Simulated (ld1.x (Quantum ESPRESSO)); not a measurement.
# Building the RRKJ potential for hafnium (Hf) (PBEsol, scalar-relativistic).

* Element: Hf (Z = 72)
* Generator: ld1.x (Quantum ESPRESSO) 7.5
* Type: norm-conserving RRKJ (Kleinman–Bylander form)
* Functional: PBEsol
* Relativity: scalar-relativistic
* Frozen core: [Kr] 4d10 4f14
* Valence charge: 12
* Reference configuration: 5s2 5p6 5d2 6s1.5 6p0 (charge +0.5)
* Partial waves: 5s (bound): rc 1.10 bohr; 5p (bound): rc 1.90 bohr; 5d (bound): rc 1.65 bohr
* Local potential: the d channel
* Core correction: none

Occupied shells without a wave of their own: 6s. They enter only through the test configuration that unscreens the potential.

All-electron outer shells of the reference configuration (PBEsol, scalar-relativistic, ld1.x):

```json
{"shell": "5s", "level (eV)": "-70.35", "outermost node (bohr)": "0.55", "outermost maximum (bohr)": "1.01"}
{"shell": "5p", "level (eV)": "-38.91", "outermost node (bohr)": "0.60", "outermost maximum (bohr)": "1.16"}
{"shell": "4f", "level (eV)": "-20.17", "outermost node (bohr)": "–", "outermost maximum (bohr)": "0.45"}
{"shell": "6s", "level (eV)": "-7.98", "outermost node (bohr)": "1.36", "outermost maximum (bohr)": "2.85"}
{"shell": "5d", "level (eV)": "-5.85", "outermost node (bohr)": "0.67", "outermost maximum (bohr)": "1.69"}
{"shell": "6p", "level (eV)": "-3.75", "outermost node (bohr)": "1.65", "outermost maximum (bohr)": "3.76"}
```

**Question.** Is a potential produced?

**Answer.** No. ld1.x (Quantum ESPRESSO) 7.5 stopped with "compute_chi: n is too large": the Bessel-function wave could not be built (negative determinant in compute_phi), and the routine for χ then failed on it.

Run time: the calculation behind this lasted 0.14 s of wall time on one thread (processor not recorded).
